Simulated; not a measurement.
Species: No LIX. Configuration: [Kr] 4d8. All-electron calculation, scalar-relativistic Kohn-Sham, exchange-only LDA, spin-polarised, spherical densities, point nucleus; open shells are filled with parallel spins first (spin-orbit coupling, left out, can overturn this in heavy ions). Program: a radial shooting solver on a logarithmic mesh with Libxc functionals.

Radial electron density D(r) = 4 pi r^2 rho(r):

r (bohr),D(r) (e/bohr),spin D(r)
0.001611,65.79,-0.000545
0.001816,73.91,-0.000605
0.002048,82.59,-0.000666
0.002309,91.70,-0.000728
0.002603,101.1,-0.000788
0.002935,110.6,-0.000844
0.003283,119.4,-0.000889
0.003701,128.3,-0.000926
0.004173,136.4,-0.000946
0.004705,143.3,-0.000940
0.005305,148.6,-0.000896
0.005981,152.0,-0.000790
0.006744,153.3,-0.000583
0.007543,152.5,-0.000231
0.008505,149.6,0.000445
0.009589,145.2,0.00167
0.01081,140.0,0.00391
0.01219,135.2,0.00793
0.01374,132.2,0.0151
0.01537,132.3,0.0267
0.01733,136.5,0.0477
0.01954,145.4,0.0831
0.02204,158.5,0.142
0.02484,174.2,0.235
0.02801,189.7,0.381
0.03133,201.0,0.581
0.03533,206.7,0.885
0.03983,204.1,1.30
0.04491,194.0,1.83
0.05063,179.8,2.46
0.05709,167.2,3.12
0.06386,161.9,3.67
0.072,165.7,4.02
0.08118,177.2,3.97
0.09153,189.2,3.40
0.1032,192.0,2.34
0.1164,179.3,1.08
0.1312,151.8,0.138
0.1467,120.9,0.0887
0.1654,93.94,1.31
0.1865,81.69,3.75
0.2103,83.03,6.69
0.2371,88.24,9.00
0.2674,86.29,9.73
0.2991,73.83,8.77
0.3372,52.54,6.52
0.3802,30.74,3.99
0.4286,14.57,1.98
0.4833,5.492,0.784
0.5449,1.613,0.243
0.6095,0.4015,0.0635
0.6872,0.06754,0.0113
0.7748,0.008120,0.00143
0.8736,0.0006711,0.000124

D(r) has 4 maxima, at r = 0.00680, 0.0362, 0.0999, 0.247 bohr, and minima at 0.0145, 0.0649, 0.194 bohr, inside which lie 1.81, 10.79, 29.12 electrons.

Cost: the run behind this took 0.23 s on one thread (processor not recorded).
